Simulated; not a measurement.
Ideal-gas functions of ClGaH3OSi, SMILES `[SiH3][O][Ga][Cl]` radical at 400 K and 1 bar, from a frequency run at PBE0-D4/def2-TZVP.

Molar mass 152.29 g/mol, point group Cs (symmetry number 1), electronic degeneracy 2, moments of inertia 42.322, 453.713, 490.112 u Å². Harmonic wavenumbers (cm⁻¹, unscaled): 26, 55, 67, 150, 391, 491, 719, 732, 954, 956, 979, 1013, 2201, 2226, 2227.

Use S(trans) = R[1.5 ln M + 2.5 ln T − 1.1517]; rotational temperatures θ = 24.2544 K / I; S(rot) = R[ln(√π/σ · √(T³/θAθBθC)) + 1.5]; for each mode x = 1.438777 ν̃/T, S = R[x/(eˣ − 1) − ln(1 − e⁻ˣ)] and H = RT x/(eˣ − 1); 1 cm⁻¹ = 0.0119627 kJ/mol; R = 8.31446 J/(mol·K).

**Question.** By hand: the entropy, in J/(mol·K).

**Answer.** Translation 177.6. Rotation: θ = 0.5731, 0.0535, 0.0495 K, giving 118.9. Vibration, mode by mode: 28.02, 21.80, 20.17, 13.54, 6.13, 4.59, 2.40, 2.32, 1.23, 1.22, 1.14, 1.03, 0.03, 0.02, 0.02, in all 103.7. Electronic 5.8. Sum 406.0 J/(mol·K).

**Question.** By hand: H − E and G − E in kJ/mol, counted from the electronic energy.

**Answer.** Zero-point energy ½ × 13187 × 0.0119627 = 78.9; thermal vibration 17.2; translation, rotation and pV give 4 RT = 13.3. H − E = 109.4 kJ/mol, and G − E = 109.4 − 400 × 406.0/1000 = -53.0 kJ/mol.

Vibration gives 26 % of the entropy, 70.0 J/(mol·K) of it from the modes under 150 cm⁻¹: soft modes count most, and the harmonic formula is weakest for them. The sum counts one conformer and one mirror image; others add a mixing term.

Wall times of runs on this molecule (7 atoms): PBE0-D4/def2-TZVP vibrational analysis, 79 s; PBE0-D4/def2-TZVP relaxation, 97 s. They ran on 4 threads of Intel Xeon Platinum 8375C. The hosts were shared, and the program was a development build.
